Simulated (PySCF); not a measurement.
Al(H)2(Cl)(HOMe) (CH₆AlClO), SMILES OC.[AlH2][Cl] (of its parts, which are bonded in the computed structure), neutral, multiplicity 1.

Coordinates come from a r2SCAN-D4/def2-SVP optimisation. The structure was generated by enumeration; whether it is a known compound was not checked.

Level of theory: PySCF with PBE/def2-TZVP.

Gas-phase values at a fixed geometry.

```
Property                                                                                                        Result
---------------------------------------------------------------------------------------------  -----------------------
total energy                                                                                        -819.23397 hartree
highest occupied level                                                                                        -6.28 eV
lowest empty level                                                                                            -1.32 eV
orbital gap                                                                                                    4.96 eV
dipole moment                                                                                                   5.74 D
quadrupole, principal values (traceless, Buckingham form, about the centre of nuclear charge)  -7.84, -2.88, 10.72 D·Å
mean static polarisability                                                                        59.8 bohr³ (8.87 Å³)
polarisability, principal values                                                                53.5, 61.8, 64.2 bohr³
```
